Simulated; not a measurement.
The numbers below are computed, except where a source is named.
Ionisation of Bk, [Rn] 5f9 7s2, to Bk+, [Rn] 5f9 7s1, under several functionals. Scalar-relativistic Kohn-Sham, spin-polarised, spherical densities, finite nucleus; open shells are filled with parallel spins first (spin-orbit coupling, left out, can overturn this in heavy ions); a radial shooting solver on a logarithmic mesh with Libxc functionals. The NIST Atomic Spectra Database gives 6.198 eV (measured). Rank these functionals by the error of their Delta-SCF ionisation energy: exchange-only B88; MS2 meta-GGA; B86b exchange with PBE correlation; HCTH/407; exchange-only r2SCAN.

Answer. From best to worst: B86b exchange with PBE correlation 6.149 eV (-0.049); MS2 meta-GGA 6.070 eV (-0.128); HCTH/407 6.524 eV (+0.326); exchange-only B88 5.419 eV (-0.778); exchange-only r2SCAN 5.053 eV (-1.145). Open shells are spherical and high-spin; term and fine-structure splittings are not resolved. Spin-orbit splitting is averaged out at the scalar-relativistic level.

Run times: 10 timed runs behind this took 0.31 to 0.62 s of wall time each (median 0.35 s), on one thread (processor not recorded).
